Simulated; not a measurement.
A nudged elastic band was laid between two geometries of BFH2 + BrH (6 atoms, charge 0, multiplicity 1).

Level of theory: RKS B3LYP-D4/def2-SVP.

```
movable images  : 9
climbing image  : yes
spring          : 5.0 eV/Å²
optimiser       : quadratic models (default)
start path      : through a guess of the saddle point
force threshold : 0.05 eV/Å
iteration limit : 60
end points      : relaxed
```

Initial state:

```xyz
6
Properties=species:S:1:pos:R:3
B -0.029 -0.369 -0.118
H -0.073 -0.737 1.033
F 1.157 -0.308 -0.699
H -1.003 -0.132 -0.788
Br -0.130 2.557 1.018
H 0.337 2.073 2.279
```

Final state:

```xyz
6
Properties=species:S:1:pos:R:3
B -0.042 0.602 -0.547
H 0.285 -0.344 2.384
F 1.077 -0.065 -0.702
H -1.095 0.028 -0.534
Br 0.028 2.508 -0.356
H 0.004 0.356 2.480
```

Task: Which bonds break or form, and what moves?

Result: Bonds broken: B1–H2, Br5–H6. Bonds formed: B1–Br5, H2–H6. BFH2 + BrH becomes BBrFH + H2.

Task: Give the energies along the band, and the barrier.

Result: The run converged. The highest image is number 5 of 0 to 10, 62.7 kJ/mol above the first end and 121.9 kJ/mol above the last; the last end lies 59.2 kJ/mol below the first. A vibrational analysis at the climbing image gives one clearly imaginary mode, 782i cm⁻¹: a first-order saddle point. The orbitals stay closed-shell, which can raise the energy where a bond breaks towards radicals; this wasn't checked here.

| image | path coordinate (Å) | energy (kJ/mol) | B1–H2 (Å) | Br5–H6 (Å) | B1–Br5 (Å) |
| --- | --- | --- | --- | --- | --- |
| 0 | 0.00 | 0.0 | 1.21 | 1.43 | 3.14 |
| 1 | 0.42 | 1.0 | 1.21 | 1.43 | 3.16 |
| 2 | 0.83 | 3.8 | 1.21 | 1.43 | 3.20 |
| 3 | 1.25 | 10.1 | 1.21 | 1.44 | 3.00 |
| 4 | 1.66 | 32.1 | 1.23 | 1.49 | 2.66 |
| 5 | 2.08 | 62.7 | 1.31 | 1.70 | 2.33 |
| 6 | 2.52 | 19.3 | 1.56 | 2.08 | 2.07 |
| 7 | 2.96 | -25.7 | 1.97 | 2.45 | 1.96 |
| 8 | 3.41 | -49.2 | 2.36 | 2.83 | 1.93 |
| 9 | 3.85 | -57.5 | 2.74 | 3.21 | 1.92 |
| 10 | 4.29 | -59.2 | 3.10 | 3.56 | 1.92 |

Task: What is the geometry of the highest image?

Result: 
```xyz
6
Properties=species:S:1:pos:R:3
B 0.025 0.156 0.112
H 0.020 -0.202 1.375
F 1.180 -0.121 -0.477
H -1.046 -0.020 -0.392
Br 0.002 2.409 0.699
H 0.077 0.863 1.408
```

Task: What are the harmonic wavenumbers there?

Result: 782i, 221, 507, 766, 899, 1012, 1083, 1276, 1387, 1574, 2134, 2691 cm⁻¹.

The run took 5.1 min on 1 thread of Intel(R) Xeon(R) Platinum 8259CL CPU @ 2.50GHz (Skylake/Cascade Lake), on a shared host, peak memory 0.16 GiB.
